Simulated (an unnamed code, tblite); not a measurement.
Cost and result up the ladder for Ni(methallyl)Me(PH3) (C₅H₁₃NiP) (20 atoms). Charge 0, multiplicity 1. Geometry: PBE0-D4/def2-SVP.

```xyz
20

Ni    0.311   -0.414    0.193
C    -1.396   -0.535   -0.912
C    -0.592    0.563   -1.287
C    -1.055    1.971   -1.044
C     0.760    0.293   -1.602
H    -1.258   -1.505   -1.406
H    -2.411   -0.347   -0.546
H    -1.472    2.388   -1.976
H    -1.843    2.015   -0.278
H    -0.224    2.621   -0.732
H     1.028   -0.630   -2.130
H     1.453    1.126   -1.750
C     2.104   -0.270    0.897
H     2.484   -1.256    1.228
H     2.102    0.381    1.792
H     2.845    0.143    0.195
P    -0.496   -1.382    1.918
H    -1.016   -2.698    1.773
H    -1.623   -0.836    2.594
H     0.298   -1.626    3.073
```

The unnamed code on 4 threads of Arm Neoverse N1 on a shared host; xTB runs through tblite. Times are rough, summed over both states, and most runs start from the orbitals of an earlier one. No level here is sound enough to serve as a yardstick. The other state is a doublet.

The xTB rows come from tblite.

Raw xTB energies of ions are shifted by several eV.

| level | functions | wall time | vertical IE (eV) |
| --- | --- | --- | --- |
| GFN2-xTB | 51 | – | 12.00 |
| GFN1-xTB | 64 | – | 13.03 |
| PBE-D4/def2-TZVP (with forces) | 315 | 33 s | 7.48 |
| r2SCAN-D4/def2-TZVP | 315 | 2 min | 7.26 |
